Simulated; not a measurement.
C4H16Si6, a cluster cut from zinc blende SiC (hydrogen-capped), relaxed as a singlet with RKS PBE-D4/def2-SVP, starting from the GFN2-xTB geometry. Force threshold 0.03 eV/Å.

Start:

Cartesian coordinates in Å:
```
Si 0.446 1.863 -1.101
Si -1.554 1.062 1.164
Si -1.512 -0.538 -1.523
Si 1.553 -1.061 -1.166
Si -0.444 -1.865 1.100
Si 1.509 0.538 1.523
C -1.279 1.166 -0.714
C 1.714 0.654 -0.363
C -0.242 -0.129 1.852
C -0.198 -1.692 -0.777
H 0.607 3.207 -0.514
H 0.643 2.001 -2.557
H -1.427 2.396 1.782
H -2.912 0.575 1.471
H -1.358 -0.446 -2.987
H -2.869 -1.060 -1.265
H 1.769 -0.979 -2.623
H 2.570 -1.987 -0.632
H -1.777 -2.415 1.406
H 0.550 -2.795 1.670
H 1.688 1.860 2.152
H 2.527 -0.357 2.106
H -2.022 1.845 -1.132
H 2.712 1.037 -0.574
H -0.381 -0.205 2.930
H -0.314 -2.677 -1.230
```

| step | energy (eV) | largest force component (eV/Å) | SCF passes |
| --- | --- | --- | --- |
| 1 | -51629.2541 | 0.738 | 18 |
| 2 | -51629.4036 | 0.173 | 22 |
| 3 | -51629.4172 | 0.022 | 22 |

Force components are those of the run's own axes.

End:

Cartesian coordinates in Å:
```
Si 0.4460 1.8626 -1.1002
Si -1.5512 1.0591 1.1629
Si -1.5095 -0.5379 -1.5212
Si 1.5506 -1.0587 -1.1639
Si -0.4443 -1.8631 1.1002
Si 1.5078 0.5378 1.5217
C -1.2833 1.1702 -0.7166
C 1.7208 0.6583 -0.3643
C -0.2407 -0.1307 1.8581
C -0.1985 -1.6982 -0.7785
H 0.6079 3.2332 -0.4895
H 0.6420 1.9862 -2.5914
H -1.4070 2.4226 1.7935
H -2.9379 0.5460 1.4650
H -1.3352 -0.4397 -3.0170
H -2.8950 -1.0679 -1.2435
H 1.7571 -0.9642 -2.6558
H 2.5875 -2.0020 -0.6047
H -1.8177 -2.4102 1.4033
H 0.5774 -2.8104 1.6799
H 1.6801 1.8964 2.1556
H 2.5443 -0.3892 2.1080
H -2.0432 1.8641 -1.1412
H 2.7407 1.0489 -0.5802
H -0.3829 -0.2084 2.9595
H -0.3159 -2.7048 -1.2394
```

By distances, no bond broke or formed. The bond that changes most is Si2–H14, from 1.47 to 1.51 Å (atoms count from 1).

No frequencies were taken in this run, so the end may be a saddle point.

Hardware: 4 threads of Arm Neoverse V1 on a shared host. Wall time 18 s.
